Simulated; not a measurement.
`C[N](C)[Zn][OH]` + `N=C(O)Br` → `C[N](C)[Zn][Br]` + `N=C(O)O`  (formal exchange of groups at a Zn–O bond)

Computed with an electronic-structure code on PBE0-D4/def2-TZVP structures; ΔE is electronic, products minus reactants. CCSD(T)/CBS adds triple-zeta CCSD(T) − MP2 to the extrapolated MP2 energy (def2 sets, frozen cores). DFT in def2-TZVPP. B3LYP here is the variant with VWN-RPA as its local correlation; programs differ in this. For Br outer-core shells are correlated without core-valence functions, which leaves a few kJ/mol of doubt a bond. Scalar relativity is left out up to krypton. One conformer a species, not always the lowest.

| species | B3LYP energy (Eh) |
| --- | --- |
| `C[N](C)[Zn][OH]` | -1989.94905 |
| `N=C(O)Br` | -2743.52528 |
| `C[N](C)[Zn][Br]` | -4488.31304 |
| `N=C(O)O` | -245.22175 |

Task: Work out ΔE.

Result: ΔE = (-4488.31304) + (-245.22175) − (-1989.94905) − (-2743.52528) = -0.06046 Eh = -37.9 kcal/mol. CCSD(T)/CBS gives -38.0 kcal/mol.

Largest T1 diagnostic among the species: 0.016.

At CCSD(T), def2-SVP lies −7.8 kcal/mol from the extrapolated value and def2-TZVPP +0.9 kcal/mol. In def2-TZVPP, CCSD(T) changes the Hartree–Fock value by +13.9 kcal/mol (the triples alone add +1.8 kcal/mol) and MP2 by +15.7 kcal/mol. From r2SCAN to r2SCAN0 (25 % exact exchange), in def2-TZVPP and without D4, ΔE moves by −3.9 kcal/mol.

Wall-clock times of runs on species here (6 to 12 atoms): CCSD(T)/def2-SVP single point (2 runs), 1.4 to 3.1 s each on 2 threads; PBE0-D4/def2-TZVP vibrational analysis (4 runs), 47 s to 6.3 min each on 2 to 4 threads, plus one NVIDIA H100 GPU for one of the runs. They ran on Arm Neoverse V1 or Arm Neoverse V2 (where recorded). Some hosts and some GPUs were shared, and the program was a development build.
